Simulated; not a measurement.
Consider the formal exchange of groups at a Ge–C bond: `F[CH]([GeH3])Br` + `C=NCF` → `C=N[CH](F)[GeH3]` + `FCBr`.

Isolated molecules relaxed with PBE0-D4/def2-TZVP; ΔE leaves out vibrations. CBS: MP2 limit from def2 TZ/QZ plus the TZ coupled-cluster correction, frozen cores. Functionals use def2-TZVPP. For Br, Ge outer-core shells are correlated without core-valence functions, which leaves a few kJ/mol of doubt a bond. Scalar relativity is left out up to krypton. One conformer a species, not always the lowest.

| species | B2PLYP energy (Eh) |
| --- | --- |
| `F[CH]([GeH3])Br` | -4790.70651 |
| `C=NCF` | -233.11172 |
| `C=N[CH](F)[GeH3]` | -2310.92716 |
| `FCBr` | -2712.88518 |

(1) Work out ΔE.

Largest T1 diagnostic among the species: 0.012.

## Answers

(1) ΔE = (-2310.92716) + (-2712.88518) − (-4790.70651) − (-233.11172) = 0.00589 Eh = +15.5 kJ/mol. CCSD(T)/CBS gives +16.5 kJ/mol.

Wall times of runs on species here: CCSD(T)/def2-TZVPP single point (4 runs), 4.7 s to 2.8 min each. They ran on 2 to 4 threads of Arm Neoverse V2 or Intel Xeon 6975P-C (where recorded). Some shared hosts; development build.
